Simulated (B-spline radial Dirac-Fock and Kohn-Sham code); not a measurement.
## Compton profile of Lr⁴⁶⁺

System: lawrencium as Lr⁴⁶⁺ in the configuration [Kr] 4d10 4f11.

The run's input, task.json:

```json
{"items": [{
  "Z": 103,
  "q": 46,
  "cfg": [[1, 0, 2], [2, 0, 2], [2, 1, 6], [3, 0, 2], [3, 1, 6], [3, 2, 10], [4, 0, 2], [4, 1, 6], [4, 2, 10], [4, 3, 11]],
  "A": 266,
  "rrms": 5.9465,
  "do": ["scatter"],
  "s": [0.0, 0.06, 0.07, 0.09, 0.11, 0.13, 0.17, 0.21, 0.26, 0.32, 0.39, 0.48, 0.6, 0.74, 0.92, 1.13, 1.4, 1.73, 2.14, 2.65, 3.28, 4.06, 5.02],
  "pz": [0, 0.1, 0.14, 0.19, 0.26, 0.35, 0.49, 0.67, 0.92, 1.3, 1.7, 2.4, 3.3, 4.5, 6.1, 8.4, 12.0, 16.0, 22.0, 30.0, 41.0],
  "hv_scatter": [1000, 5000, 8047.8, 10000, 30000, 50000, 100000, 200000]
}]}
```

Run with: `python xray_run.py task.json out`

These are calculated numbers from an atomic code on a B-spline grid; the model is the impulse approximation on Dirac-Fock orbitals of the configuration average with a finite nucleus. pz is in atomic units of momentum; subshell profiles are per electron, for a selection of subshells; open shells are spread over both j values by their weights.

| pz | J total | J 1s1/2 | J 3p3/2 | J 3d3/2 | J 4f7/2 |
| --- | --- | --- | --- | --- | --- |
| 0 | 2.052 | 0.00613 | 0.0327 | 0.0209 | 0.0361 |
| 0.67 | 2.048 | 0.00613 | 0.0327 | 0.0209 | 0.0361 |
| 0.92 | 2.044 | 0.00613 | 0.0327 | 0.0209 | 0.0361 |
| 1.3 | 2.036 | 0.00613 | 0.0327 | 0.0209 | 0.0361 |
| 1.7 | 2.023 | 0.00613 | 0.0326 | 0.0209 | 0.0361 |
| 2.4 | 1.993 | 0.00613 | 0.0326 | 0.0209 | 0.0361 |
| 3.3 | 1.938 | 0.00612 | 0.0325 | 0.0209 | 0.0361 |
| 4.5 | 1.831 | 0.00611 | 0.0320 | 0.0209 | 0.0360 |
| 6.1 | 1.637 | 0.00609 | 0.0308 | 0.0208 | 0.0352 |
| 8.4 | 1.302 | 0.00605 | 0.0273 | 0.0206 | 0.0317 |
| 12 | 0.8423 | 0.00596 | 0.0192 | 0.0193 | 0.0209 |
| 16 | 0.5325 | 0.00583 | 0.0102 | 0.0163 | 0.0101 |
| 22 | 0.2952 | 0.00559 | 0.00309 | 0.0106 | 0.00274 |
| 30 | 0.1511 | 0.00518 | 0.00148 | 0.00470 | 0.000460 |
| 41 | 0.07048 | 0.00452 | 0.00133 | 0.00133 | 4.77e-05 |

J(0) = 2.052. The 4d5/2 subshell gives the largest part, 14 %.

Mean momentum ⟨p⟩ by subshell (a.u.): 1s1/2 142, 2s1/2 50.0, 2p1/2 64.2, 2p3/2 47.3, 3s1/2 24.2, 3p1/2 28.8, 3p3/2 23.7, 3d3/2 28.5, 3d5/2 27.1, 4s1/2 13.4, 4p1/2 15.1, 4p3/2 13.2, 4d3/2 15.0, 4d5/2 14.5, 4f5/2 16.2, 4f7/2 15.9.
